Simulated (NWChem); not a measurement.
|  | SMILES | formula | geometry optimised at |
|---|---|---|---|
| A | O[Si][SiH3] | Si2H4O, singlet | PBE-D3(BJ)/def2-SVP |
| B | [NH2][Zr]([Cl])([Cl])[Cl] | ZrNH2Cl3 | PBE0/def2-SVP |
| C | BOC(C)=O | C2H5BO2 | B3LYP/6-31G* (spherical d) |
| D | [Si@@H](O)(Cl)[SiH3] | Si2H5OCl | PBE-D3(BJ)/def2-SVP |

Q: Rank by dipole moment, lowest first, as NWChem gives it at PW91/def2-SVP; def2 core potentials past Kr. Flexible species stand in one conformer each, which need not be the lowest.

A: A (0.95 D), D (1.47 D), C (2.21 D), B (3.03 D)
